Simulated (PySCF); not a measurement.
H$_{2}$FNSi (SMILES N[Si]F), singlet, geometry from GFN2-xTB; PySCF with PBE/def2-SVP, IEF-PCM(tetrahydrofuran).

Here is a job for PySCF.
```python
from pyscf import gto, scf, dft, solvent

mol = gto.Mole()
mol.atom = '''
    Si   -0.369877    0.140385    0.529829
    F     0.843035    1.019484   -0.157088
    N    -0.275521   -1.144685   -0.585106
    H     0.383385   -1.169506   -1.352283
    H    -0.863775   -1.958449   -0.555794
'''
mol.basis = 'def2-svp'
mol.charge = 0
mol.spin = 0
mol.verbose = 4
mol.build()

mf = dft.RKS(mol)
mf.xc = 'pbe'
mf = mf.PCM()
mf.with_solvent.method = 'IEF-PCM'
mf.with_solvent.eps = 7.4257
mf.with_solvent.vdw_scale = 1.0
mf.kernel()
```

Task: Write the output that PySCF gives for this input, abridged.

Result: 
```
PySCF version 2.14.0

[INPUT] verbose = 4
[INPUT] num. atoms = 5
[INPUT] num. electrons = 32
[INPUT] charge = 0
[INPUT] spin (= nelec alpha-beta = 2S) = 0
[INPUT] symmetry False subgroup None
[INPUT] Mole.unit = angstrom
[INPUT] Symbol           X                Y                Z      unit          X                Y                Z       unit  Magmom
[INPUT]  1 Si    -0.369877000000   0.140385000000   0.529829000000 AA   -0.698966229776   0.265289201997   1.001231702852 Bohr   0.0
[INPUT]  2 F      0.843035000000   1.019484000000  -0.157088000000 AA    1.593105263423   1.926545548376  -0.296853297456 Bohr   0.0
[INPUT]  3 N     -0.275521000000  -1.144685000000  -0.585106000000 AA   -0.520659231566  -2.163141148898  -1.105690093840 Bohr   0.0
[INPUT]  4 H      0.383385000000  -1.169506000000  -1.352283000000 AA    0.724492650266  -2.210046041036  -2.555444512905 Bohr   0.0
[INPUT]  5 H     -0.863775000000  -1.958449000000  -0.555794000000 AA   -1.632298183246  -3.700932238928  -1.050298441677 Bohr   0.0

nuclear repulsion = 101.432381071695
number of shells = 26
number of NR pGTOs = 98
number of NR cGTOs = 56
basis = def2-svp
ecp = {}

******** <class 'pyscf.solvent._attach_solvent.PCMRKS'> ********
method = PCMRKS
initial guess = minao
damping factor = 0
level_shift factor = 0
DIIS = <class 'pyscf.scf.diis.CDIIS'>
diis_start_cycle = 1
diis_space = 8
diis_damp = 0
SCF conv_tol = 1e-09
SCF conv_tol_grad = None
SCF max_cycles = 50
direct_scf = True
direct_scf_tol = 1e-13
XC library pyscf.dft.libxc version 7.1.2
    S. Lehtola, C. Steigemann, M. J. T. Oliveira, and M. A. L. Marques,  SoftwareX 7, 1–5 (2018)
XC functionals = pbe
    J. P. Perdew, K. Burke, and M. Ernzerhof,  Phys. Rev. Lett. 77, 3865 (1996)
    J. P. Perdew, K. Burke, and M. Ernzerhof,  Phys. Rev. Lett. 78, 1396 (1997)
    J. P. Perdew, K. Burke, and M. Ernzerhof,  Phys. Rev. Lett. 77, 3865 (1996)
    J. P. Perdew, K. Burke, and M. Ernzerhof,  Phys. Rev. Lett. 78, 1396 (1997)
radial grids:
    Treutler-Ahlrichs [JCP 102, 346 (1995); DOI:10.1063/1.469408] (M4) radial grids

becke partition: Becke, JCP 88, 2547 (1988); DOI:10.1063/1.454033
pruning grids: <function nwchem_prune>
grids dens level: 3
symmetrized grids: False
atomic radii adjust function: <function treutler_atomic_radii_adjust>
small_rho_cutoff = 0
******** <class 'pyscf.solvent.pcm.PCM'> (In testing) ********

WARN: PCM is an experimental feature. It is still in testing.
Features and APIs may be changed in the future.

lebedev_order = 29 (302 grids per sphere)
eps = 7.4257
frozen = False
Set gradient conv threshold to 3.16228e-05
Initial guess from minao.
tot grids = 66960
PCM E_diel = -0.000964821479737909
Solvent Energy = -0.000964821479737909
init E= -444.91015989378
  HOMO = -0.24067022025719  LUMO = -0.0784014258504637  gap/eV = 4.41556
PCM E_diel = -0.014749230203017
Solvent Energy = -0.014749230203017
cycle= 1 E= -444.731672471777  delta_E= 0.178  |g|= 0.734  |ddm|= 2.16
  HOMO = -0.135771082439523  LUMO = -0.0193523878440889  gap/eV = 3.16791
PCM E_diel = -0.0339242686474716
Solvent Energy = -0.0339242686474716
cycle= 2 E= -444.352316820199  delta_E= 0.379  |g|= 1.54  |ddm|= 1.56
  HOMO = -0.205957034650619  LUMO = -0.051688129416104  gap/eV = 4.19787
PCM E_diel = -0.0099450970235882
Solvent Energy = -0.0099450970235882
cycle= 3 E= -444.832075075329  delta_E= -0.48  |g|= 0.0638  |ddm|= 1.14
  HOMO = -0.216930617783026  LUMO = -0.0584974189896341  gap/eV = 4.31119
PCM E_diel = -0.0116624847279313
Solvent Energy = -0.0116624847279313
cycle= 4 E= -444.832503271034  delta_E= -0.000428  |g|= 0.0654  |ddm|= 0.158
  HOMO = -0.215838964778274  LUMO = -0.0584317602512425  gap/eV = 4.28327
PCM E_diel = -0.0106686053500736
Solvent Energy = -0.0106686053500736
cycle= 5 E= -444.833436029297  delta_E= -0.000933  |g|= 0.0165  |ddm|= 0.0583
  HOMO = -0.214115140174059  LUMO = -0.0570233426395355  gap/eV = 4.27469
PCM E_diel = -0.010711491378328
Solvent Energy = -0.010711491378328
cycle= 6 E= -444.833495593479  delta_E= -5.96e-05  |g|= 0.00157  |ddm|= 0.0195
  HOMO = -0.214086570257374  LUMO = -0.0570614994152492  gap/eV = 4.27287
PCM E_diel = -0.0107029240493336
Solvent Energy = -0.0107029240493336
cycle= 7 E= -444.833496177363  delta_E= -5.84e-07  |g|= 0.000216  |ddm|= 0.00163
  HOMO = -0.214099876104997  LUMO = -0.0570669277582478  gap/eV = 4.27308
PCM E_diel = -0.0107038728456355
Solvent Energy = -0.0107038728456355
cycle= 8 E= -444.833496186251  delta_E= -8.89e-09  |g|= 2.64e-05  |ddm|= 0.000187
  HOMO = -0.214100465432325  LUMO = -0.0570668958779752  gap/eV = 4.27310
PCM E_diel = -0.010704073465759
Solvent Energy = -0.010704073465759
cycle= 9 E= -444.833496186395  delta_E= -1.44e-10  |g|= 4.02e-06  |ddm|= 2.37e-05
  HOMO = -0.214100584475057  LUMO = -0.0570671211262908  gap/eV = 4.27310
PCM E_diel = -0.0107039215915557
Solvent Energy = -0.0107039215915557
Extra cycle  E= -444.833496186386  delta_E= 9.44e-12  |g|= 7.28e-06  |ddm|= 9.62e-06
converged SCF energy = -444.833496186386
```
